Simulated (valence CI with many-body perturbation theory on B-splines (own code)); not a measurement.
# Basis-set convergence for Mc⁷⁴⁺

Calculated by valence CI with perturbative core correlation (CI+MBPT): five valence electrons over a frozen Dirac-Fock core [Kr], a basis of 7 s, 7 p, 8 d, 6 f, 4 g, 1 h functions for each j, with the one-electron correlation potential Σ1 (screened to all orders), the two-electron term Σ2, the three-electron term Σ3, Breit, model QED; selected single and double excitations, second order for the rest, scaled by the run's own slope (own B-spline code, finite nucleus).

The last digits are not significant, and no measured levels were compared; by estimate large intervals hold to a few tenths of a per cent, small ones and those within an open d or f shell to about a per cent. The list stops below the first excitations out of the core. Only levels of the ground parity were solved; by the run's estimate the other parity begins above the list, which can be wrong where configurations are misplaced. The start configuration was taken from a lighter ion of the sequence.

The reference run has the lowest level (4d3/2^4 4d5/2) J=5/2 and an ionisation energy of 5747.30 eV. Its largest variational space holds 20000 state functions.

Levels are named by their leading jj configuration (3d3/2^4 stands for four electrons in 3d with j = 3/2), which in mixed levels can hold well under half, so a name can repeat and another be missing. Letters in brackets count levels of one name in rising energy.

Changed runs:
A. basis 6 s, 6 p, 5 d, 5 f, 1 g
B. basis 5 s, 5 p, 4 d, 4 f

Excitation energies of the reference run in cm⁻¹, and shifts in cm⁻¹:

```json
{"Level": "(4d3/2^3 4d5/2^2) J=5/2 [a]", "Reference": "1364600", "A": "-311", "B": "-798"}
{"Level": "(4d3/2^3 4d5/2^2) J=7/2 [a]", "Reference": "1428010", "A": "-153", "B": "+42"}
{"Level": "(4d3/2^3 4d5/2^2) J=11/2", "Reference": "1439170", "A": "-27", "B": "+74"}
{"Level": "(4d3/2^3 4d5/2^2) J=3/2 [a]", "Reference": "1440460", "A": "-142", "B": "+1.5"}
{"Level": "(4d3/2^3 4d5/2^2) J=9/2", "Reference": "1471920", "A": "-67", "B": "+569"}
{"Level": "(4d3/2^3 4d5/2^2) J=5/2 [b]", "Reference": "1496670", "A": "-20", "B": "+1002"}
{"Level": "(4d3/2^3 4d5/2^2) J=7/2 [b]", "Reference": "1518370", "A": "+11", "B": "+1040"}
{"Level": "(4d3/2^3 4d5/2^2) J=1/2", "Reference": "1529630", "A": "-27", "B": "+1263"}
{"Level": "(4d3/2^3 4d5/2^2) J=3/2 [b]", "Reference": "1635090", "A": "+147", "B": "+1848"}
{"Level": "Ionisation energy (eV)", "Reference": "5747.30", "A": "-0.08", "B": "-0.24"}
```

Timing: 3 timed runs behind this took 39 to 77 s of wall time each, on one thread of Arm Neoverse V1. The hosts were shared, so the times are rough.
